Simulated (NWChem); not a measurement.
|  | SMILES | formula | geometry optimised at |
|---|---|---|---|
| A | [SiH3][O][Be][SH] | BeSiH4SO | PBE-D3(BJ)/def2-SVP |
| B | O=C1OCO1 | C2H2O3 | PBE0/def2-SVP |
| C | C[O][Mg][NH2] | CH5MgNO | PBE0/def2-SVP |
| D | [SiH2](O)[SiH3] | Si2H6O | PBE0/def2-SVP |

**Question.** Rank by lowest singlet excitation energy, lowest first, as NWChem gives it at PBE/6-31+G*, full TDDFT. Flexible species stand in one conformer each, which need not be the lowest.

**Answer.** C (3.35 eV), A (5.01 eV), D (5.43 eV), B (7.38 eV)
